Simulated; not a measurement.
Reactions of C$_{2}$H$_{8}$GaNSi, SMILES `[CH3][GaH][N]=C[SiH3]`.

Computed with an electronic-structure code on PBE0-D4/def2-TZVP structures; ΔE is electronic, products minus reactants. CCSD(T)/CBS is the MP2 limit (def2-TZVPP, def2-QZVPP) plus CCSD(T) − MP2 in def2-TZVPP, frozen cores. This one scheme is used for every species. Double bonds are as drawn, so ΔE can hold a change between cis and trans. Functionals use def2-TZVPP. B3LYP here is the variant with VWN-RPA as its local correlation; programs differ in this. For Ga outer-core shells are correlated without core-valence functions, which leaves a few kJ/mol of doubt a bond. Scalar relativity is left out up to krypton. Each species was taken in one conformer, which may not be the lowest.

```csv
reaction,B3LYP-D4 (kcal/mol),B2PLYP (kcal/mol),ωB97X-V (kcal/mol),CCSD(T)/CBS(def2) (kcal/mol)
`[CH3][GaH]/[N]=C\[SiH3]` → `C=[CH][Ga]([NH2])[SiH3]`,-15.7,-16.2,-16.5,-18.9
`[CH3][GaH]/[N]=C\[SiH3]` → `C[N]1C[SiH2][GaH]1`,-3.4,-3.3,-6.9,-5.7
`[CH3][GaH]/[N]=C\[SiH3]` + `OB(S)S` → `[SiH3]OB(S)S` + `C=[N][GaH][CH3]`,-23.5,-24.1,-23.5,-23.5
`[CH3][GaH]/[N]=C\[SiH3]` + `CC1N[SiH2]1` → `CC1[SiH2]N1[SiH3]` + `C=[N][GaH][CH3]`,-18.4,-18.7,-18.6,-18.4
`[CH3][GaH]/[N]=C\[SiH3]` + H₂S → `[CH3][GaH][SH]` + `N=C[SiH3]`,-15.7,-16.6,-17.5,-17.0
`[CH3][GaH]/[N]=C\[SiH3]` + `NCS` → `[CH3][GaH][SH]` + `NC/N=C/[SiH3]`,-18.8,-19.8,-20.5,-19.9
`[CH3][GaH]/[N]=C\[SiH3]` + H₂ → `C=[N][GaH][CH3]` + SiH₄,-6.9,-8.7,-8.3,-7.0
`[CH3][GaH]/[N]=C\[SiH3]` → `[SiH3][CH2][Ga]1[CH2][NH]1`,21.8,19.8,18.0,16.1
`[CH3][GaH]/[N]=C\[SiH3]` + `NCF` → `[CH3][GaH][NH]CF` + `N=C[SiH3]`,-2.8,-3.6,-4.9,-5.0
`[CH3][GaH]/[N]=C\[SiH3]` + NH₃ → `[CH3][GaH][NH2]` + `N=C[SiH3]`,-2.7,-4.3,-5.2,-4.8
```

Largest T1 diagnostic: 0.017, for `C[N]1C[SiH2][GaH]1`.

Wall-clock times of runs on species here (2 to 14 atoms): PBE0-D4/def2-TZVPP single point (20 runs), 0.05 to 7.5 s each on 2 to 4 threads, plus one NVIDIA H100 GPU for 4 of the runs; PBE0-D4/def2-TZVP vibrational analysis (10 runs), 0.15 s to 3.3 min each on 2 threads. They ran on various AMD EPYC and Arm Neoverse processors (where recorded). Some hosts and some GPUs were shared, so the times are rough. The program was a development build.
